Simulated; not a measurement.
Results of a calculation; reference values are marked as such.
Fm5+, 95 electrons, occupied as [Rn] 5f9 (the NIST ground configuration).

Level of theory: Dirac Kohn-Sham, PBE, spin-unpolarised, spherical densities, finite nucleus; open shells fill j = l - 1/2 first; Fermi nuclear charge, rms radius 5.89 fm (estimated from 0.836 A^(1/3) + 0.57 fm) (a radial shooting solver on a logarithmic mesh with Libxc functionals).

Energy parts (eV):
part                       energy
total                  -949020.72
kinetic                1221457.95
electron-nucleus      -2498706.55
Hartree                 343421.77
exchange-correlation    -15193.89

Orbitals (lengths in bohr, moments of r in powers of bohr; r(max) is where P^2 peaks):
| orbital | occ. | eigenvalue (eV) | <r^4> | <r^2> | r(max) | small-component weight |
|---|---|---|---|---|---|---|
| 1s1/2 | 2 | -142204.0 | 1.242e-07 | 0.0002052 | 0.006922 | 1.55e-01 |
| 2s1/2 | 2 | -27493.62 | 0.00001609 | 0.002977 | 0.04254 | 3.72e-02 |
| 2p1/2 | 2 | -26633.49 | 8.905e-06 | 0.002004 | 0.02952 | 3.75e-02 |
| 2p3/2 | 4 | -20787.55 | 0.00001968 | 0.003160 | 0.03955 | 3.05e-02 |
| 3s1/2 | 2 | -7169.683 | 0.0005712 | 0.01934 | 0.1207 | 1.29e-02 |
| 3p1/2 | 2 | -6766.607 | 0.0004749 | 0.01719 | 0.1110 | 1.29e-02 |
| 3p3/2 | 4 | -5390.522 | 0.0008437 | 0.02321 | 0.1307 | 1.08e-02 |
| 3d3/2 | 4 | -4754.975 | 0.0005221 | 0.01722 | 0.09984 | 1.07e-02 |
| 3d5/2 | 6 | -4490.568 | 0.0006114 | 0.01880 | 0.1049 | 1.03e-02 |
| 4s1/2 | 2 | -1960.776 | 0.01112 | 0.08817 | 0.2676 | 4.85e-03 |
| 4p1/2 | 2 | -1772.425 | 0.01105 | 0.08688 | 0.2626 | 4.75e-03 |
| 4p3/2 | 4 | -1398.800 | 0.01837 | 0.1125 | 0.2998 | 3.96e-03 |
| 4d3/2 | 4 | -1101.096 | 0.01835 | 0.1095 | 0.2864 | 3.74e-03 |
| 4d5/2 | 6 | -1034.752 | 0.02097 | 0.1173 | 0.2967 | 3.55e-03 |
| 4f5/2 | 6 | -642.5561 | 0.01950 | 0.1061 | 0.2475 | 3.21e-03 |
| 4f7/2 | 8 | -624.1241 | 0.02078 | 0.1097 | 0.2519 | 3.14e-03 |
| 5s1/2 | 2 | -501.7393 | 0.1804 | 0.3596 | 0.5442 | 1.69e-03 |
| 5p1/2 | 2 | -423.6681 | 0.2074 | 0.3825 | 0.5549 | 1.58e-03 |
| 5p3/2 | 4 | -326.5602 | 0.3471 | 0.4946 | 0.6286 | 1.29e-03 |
| 5d3/2 | 4 | -211.8159 | 0.5237 | 0.5932 | 0.6644 | 1.07e-03 |
| 5d5/2 | 6 | -197.3010 | 0.6064 | 0.6377 | 0.6872 | 1.01e-03 |
| 6s1/2 | 2 | -121.1980 | 3.740 | 1.630 | 1.125 | 4.43e-04 |
| 6p1/2 | 2 | -96.4061 | 5.392 | 1.939 | 1.205 | 3.72e-04 |
| 6p3/2 | 4 | -78.5179 | 9.561 | 2.587 | 1.390 | 2.81e-04 |
| 5f5/2 | 6 | -70.0753 | 2.348 | 1.144 | 0.8012 | 5.97e-04 |
| 5f7/2 | 3 | -67.7604 | 2.581 | 1.197 | 0.8164 | 5.74e-04 |
| 6d3/2 | 0 | -48.9509 | 25.59 | 4.165 | 1.704 | 1.73e-04 |
| 6d5/2 | 0 | -47.1584 | 29.29 | 4.467 | 1.769 | 1.61e-04 |
| 7s1/2 | 0 | -44.5663 | 71.06 | 7.231 | 2.434 | 1.15e-04 |

The highest occupied level is 5f7/2 at -67.760 eV. Summed over all electrons, <r^2> = 41.43 bohr^2, which gives a Langevin (diamagnetic) susceptibility term of -32.8 x 10^-6 cm^3/mol. The electron density at the nucleus is 1.218e+07 e/bohr^3.

Timing: the calculation behind this needed 0.23 s (wall time) on one thread (processor not recorded).
